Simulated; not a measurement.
System: SnO2H3, charge 0, doublet. SnO2H3 (SMILES [OH][SnH][OH], doublet).
B3LYP-D3(BJ)/def2-TZVP minimum from the program:
```
Sn
O 1 1.9815
H 2 0.9648 1 112.38
O 1 1.9978 2 99.46 3 30.93
H 4 0.9634 1 115.28 2 -172.47
H 1 1.7616 2 103.37 3 144.31
```
Charge 0, spin multiplicity 2.

Quantity: atomisation energy (electronic, to ground-state atoms), in kJ/mol. UHF or UKS for unpaired electrons; spin-orbit terms are left out. Cores are frozen in correlated methods (noble-gas shells, and filled d and f shells in the p block). Past Kr the def2 sets carry scalar-relativistic core potentials. CBS(X,Y): correlation extrapolated as X^-3, Hartree-Fock from the larger set. A bracket is a step between two methods taken in the basis named. For partners of very few electrons the exact lower level stands in for a higher one. Spin-orbit terms, left out, reach several kcal/mol for Br and I, and more for heavier atoms.

CCSD(T)/CBS(def2-TZVPP,def2-QZVPP) + [CCSDT(Q) - CCSD(T)]/def2-SVP gives 1824.5 kJ/mol.

What does PBE/def2-TZVPD give here, and how do the other levels compare?

PBE gives 1831.3 kJ/mol, 6.8 kJ/mol above it. Differences of the others: r2SCAN/def2-TZVPD -23.3; PBE0/def2-TZVPD -74.0; B2PLYP/def2-TZVPD -55.7; CCSD(T)/CBS(def2-TZVPP,def2-QZVPP) -5.1 kJ/mol.
